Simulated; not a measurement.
Reaction (ligand exchange at the Si–C bond): `F[SiH2]C1[SiH2][SiH2]1` + `F[SiH](F)S` → `F[SiH2]S[SiH](F)F` + `C1[SiH2][SiH2]1`

Program: an electronic-structure code. Geometries: PBE0-D4/def2-TZVP. ΔE: electronic, gas phase. CCSD(T)/CBS is the MP2 limit (def2-TZVPP, def2-QZVPP) plus CCSD(T) − MP2 in def2-TZVPP, frozen cores. Functionals use def2-TZVPP. Each species was taken in one conformer, which may not be the lowest. Close contacts that the SMILES don't draw, and that count in the energies: H···Si 1.63 Å in `F[SiH2]C1[SiH2][SiH2]1`.

| level | ΔE (kJ/mol) |
| --- | --- |
| BLYP-D4 | -68.8 |
| r2SCAN0 | -83.3 |
| HF/def2-SVP | -86.8 |
| CCSD(T)/def2-SVP | -67.7 |

What does CCSD(T)/CBS give? (Best estimate.)

The calculation gave: -72.4 kJ/mol. The listed levels differ from it by 3.6, -10.9, -14.4, 4.7 kJ/mol.

Largest T1 diagnostic among the species: 0.014.

From PBE to PBE0 (25 % exact exchange), in def2-TZVPP and without D4, ΔE moves by −3.9 kJ/mol. Leaving LDA and LC-ωPBE aside and taking each functional with its dispersion term where it has one, the values, not all of them listed here, spread over 18.6 kJ/mol, from r2SCAN-D4 to ωB97M-V. LDA lies +9.1 kJ/mol from PBE without D4.

CCSD(T)/CBS has its own doubt, a few kJ/mol and more with outer-core shells, so smaller differences from it don't rank the levels.

Wall-clock times of runs on species here (6 to 12 atoms): BLYP-D4/def2-TZVPP single point (4 runs), 1.8 to 2.3 s each; CCSD(T)/def2-SVP single point (4 runs), 1.9 to 6.5 s each; MP2/def2-QZVPP single point (4 runs), 17 to 25 s each; PBE0-D4/def2-TZVP vibrational analysis (4 runs), 73 s to 2.8 min each. They ran on 2 to 4 threads of AMD EPYC 7B13 (where recorded). Some hosts were shared, and the program was a development build.
